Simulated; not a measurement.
Harmonic frequencies (cm⁻¹) at PBE0-D4/def2-TZVP from the program: 99, 99, 145, 151, 151, 262, 417, 453, 453.

**Question.** Which molecule is it?
A. `[Cl][Ge]([Cl])([Cl])[I]`
B. `N#[C][Ge]([F])([F])[Cl]`
C. `N#[C][Ge]([F])([Cl])[Cl]`
D. `[Cl][GeH2][Cl]`

**Answer.** A.

Wall-clock times of runs on species here: PBE0-D4/def2-TZVP vibrational analysis (4 runs), 29 s to 2.4 min each. They ran on 2 to 4 threads of Arm Neoverse V1 or Intel Xeon 6975P-C (where recorded). Some shared hosts; development build.
